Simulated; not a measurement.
Consider the redistribution: `[F][AlH][SbH2]` + `[CH3][AlH][BH]N` → `[CH3][AlH][AlH][F]` + `N[BH][SbH2]`.

Calculated with an electronic-structure code (gas phase, PBE0-D4/def2-TZVP geometries, no zero-point term in ΔE). CBS: MP2 limit from def2 TZ/QZ plus the TZ coupled-cluster correction, frozen cores. def2 core potentials past Kr. For Sb outer-core shells are correlated without core-valence functions, which leaves a few kJ/mol of doubt a bond. Each species was taken in one conformer, which may not be the lowest.

`[F][AlH][SbH2]`:

Cartesian coordinates in Å:
```
F 1.077 -1.845 0.969
Al 0.993 -0.416 0.142
Sb -1.150 1.058 0.570
H 2.237 -0.057 -0.767
H -1.066 1.565 -1.061
H -2.090 -0.305 0.148
```

`[CH3][AlH][BH]N`:

Cartesian coordinates in Å:
```
C 1.892 1.279 -0.432
Al 0.512 -0.108 -0.519
B -1.200 -0.273 0.760
N -2.087 -1.324 0.553
H 2.883 0.832 -0.300
H 1.736 1.998 0.376
H 1.936 1.837 -1.374
H 0.693 -1.221 -1.666
H -1.481 0.471 1.664
H -2.916 -1.473 1.108
H -1.969 -2.016 -0.170
```

`[CH3][AlH][AlH][F]`:

Cartesian coordinates in Å:
```
C 0.318 0.104 -1.741
Al 0.333 0.710 0.121
Al -0.580 -0.705 2.100
F -2.208 -0.556 2.406
H -0.127 0.868 -2.387
H 1.348 -0.031 -2.090
H -0.215 -0.834 -1.906
H 0.961 2.150 0.411
H 0.170 -1.705 3.087
```

`N[BH][SbH2]`:

Z-matrix (Å, degrees):
```
N
B 1 1.383
H 1 1.008 2 122.7
H 1 1.006 2 123.8 3 -178.3
Sb 2 2.249 1 122.0 3 -176.7
H 2 1.197 1 118.7 3 -0.5
H 5 1.707 2 92.3 1 -117.0
H 5 1.712 2 94.2 1 -24.5
```

| species | CCSD(T)/CBS(def2) energy (Eh) |
| --- | --- |
| `[F][AlH][SbH2]` | -583.69641 |
| `[CH3][AlH][BH]N` | -363.79724 |
| `[CH3][AlH][AlH][F]` | -624.94366 |
| `N[BH][SbH2]` | -322.54254 |

Work out ΔE.

ΔE = (-624.94366) + (-322.54254) − (-583.69641) − (-363.79724) = 0.00745 Eh = +19.6 kJ/mol.

Largest T1 diagnostic among the species: 0.014.

Leaving LDA and LC-ωPBE aside and taking each functional with its dispersion term where it has one, the values, not all of them listed here, spread over 9.3 kJ/mol, from revPBE-D4 to ωB97M-V.

Wall-clock times of runs on species here (6 to 11 atoms): PBE0-D4/def2-TZVP relaxation (4 runs), 29 s to 5.3 min each; PBE0-D4/def2-TZVP vibrational analysis (4 runs), 87 s to 4.4 min each. They ran on 2 threads of various Arm Neoverse and Intel Xeon processors. The hosts were shared with other jobs. The program was a development build.
